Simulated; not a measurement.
`C1=NC1` and `[GeH3][CH]1C=N1` differ in one atom or group.

PBE0-D4/def2-TZVP geometries, multiplicity 1.

Scalar relativity is left out up to krypton.

| property | `C1=NC1` |
| --- | --- |
| size of the dipole moment (PBE/def2-TZVPP) / D | 2.05 |
| HOMO–LUMO gap (PBE0/def2-TZVPP) / eV | 7.45 |
| ideal-gas entropy at 298 K and 1 bar (rigid rotor, harmonic PBE0-D4/def2-TZVP) / J/(mol·K) | 245 |
| size of the dipole moment (ωB97M-V/def2-TZVPP) / D | 2.17 |
| size of the dipole moment (B3LYP/def2-TZVPP) / D | 2.16 |
| HOMO energy (ωB97M-V/def2-TZVPP) / eV | -10.31 |

What does the change do to each property? (Best estimate.)

Computed: 
| property | `[GeH3][CH]1C=N1` | shift |
| --- | --- | --- |
| size of the dipole moment (PBE/def2-TZVPP) / D | 2.02 | -0.03 |
| HOMO–LUMO gap (PBE0/def2-TZVPP) / eV | 7.15 | -0.30 |
| ideal-gas entropy at 298 K and 1 bar (rigid rotor, harmonic PBE0-D4/def2-TZVP) / J/(mol·K) | 318 | 73 |
| size of the dipole moment (ωB97M-V/def2-TZVPP) / D | 2.12 | -0.05 |
| size of the dipole moment (B3LYP/def2-TZVPP) / D | 2.11 | -0.05 |
| HOMO energy (ωB97M-V/def2-TZVPP) / eV | -10.15 | 0.16 |

With PBE0 the HOMO rises by 0.05 eV and the LUMO falls by 0.24 eV, so the gap narrows by about 0.29 eV. PBE moves the HOMO by -0.05 eV and ωB97M-V by 0.16 eV. The zero-point energy changes by 34.4 kJ/mol with +9 modes. Dipoles are sizes alone; their direction can turn.

B3LYP here is the variant with VWN-RPA as its local correlation; programs differ in this.

Positive LUMOs are unbound, so they and the gaps depend on the basis.

Wall times of runs on species here (6 to 9 atoms): PBE0-D4/def2-TZVPP single point (2 runs), 1.1 to 3.9 s each; B97M-V/def2-TZVPP single point (2 runs), 3.7 to 14 s each; wB97M-V/def2-TZVPP single point (2 runs), 4.4 to 17 s each; PBE0-D4/def2-TZVP relaxation (2 runs), 7 to 54 s each; PBE0-D4/def2-TZVP vibrational analysis (2 runs), 30 s to 3 min each. They ran on 2 threads of Arm Neoverse V1. The hosts were shared, and the program was a development build.
